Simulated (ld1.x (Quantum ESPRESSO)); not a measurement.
Tm: RRKJ pseudisation with PBE, scalar-relativistic reference atom.

- Element: thulium
- Generator: ld1.x (Quantum ESPRESSO) 7.5
- Type: norm-conserving RRKJ (Kleinman–Bylander form)
- Functional: PBE
- Relativity: scalar-relativistic
- Frozen core: [Kr] 4d10
- Valence charge: 23
- Reference configuration: 4f13 5s2 5p6 5d0 6s2 6p0
- Partial waves: 5p (bound): rc 1.50 bohr; 5d (bound, empty): rc 3.75 bohr; 4f (bound): rc 0.90 bohr; 5s (bound): rc 1.20 bohr
- Local potential: the s channel
- Core correction: a·sin(br)/r model core, default radius (core density twice the valence density)

Occupied shells without a wave of their own: 6s. They enter only through the test configuration that unscreens the potential, and ld1.x also counts them in the model core charge.

All-electron outer shells of the reference configuration (PBE, scalar-relativistic, ld1.x):

```
shell  level (eV)  outermost node (bohr)  outermost maximum (bohr)
   4p     -326.31                   0.26                      0.49
   4d     -171.61                   0.24                      0.50
   5s      -53.37                   0.59                      1.10
   5p      -26.90                   0.63                      1.26
   6s       -3.87                   1.49                      3.33
   4f       -3.09                      –                      0.50
   6p       -1.12                   1.84                      4.67
   5d       -0.79                   0.72                      2.12
```

Problem. Does the generator finish with these settings?

Solution. Yes, a potential is produced.

Problem. Estimate the cutoffs (Ry, on a coarse ladder) from which the occupation-weighted sum of valence levels, in a spherical-Bessel basis at the reference potential, stays within 10 and 1 mRy of its value at 400 Ry.

Solution. over 300 Ry and over 300 Ry.

Problem. What does a ghost test show?

Solution. No extra level below or beside the all-electron valence levels (p, d, f, s tested).

Problem. Which valence shell sets the plane-wave cutoff?

Solution. 4f: its level needs over 300 Ry to come within 1 mRy, against 140 Ry for 5s.

No test is counted, since the test run did not reproduce the reference configuration.

ld1.x takes every shell without a wave as core, so the model core holds the 6s electrons as well and exchange and correlation see them twice. This cancels in the reference configuration, but the file is broken for other ones, and its errors say nothing about a proper core correction.

Time and hardware: the calculation behind this needed 6.3 s of wall time on one thread (processor not recorded).
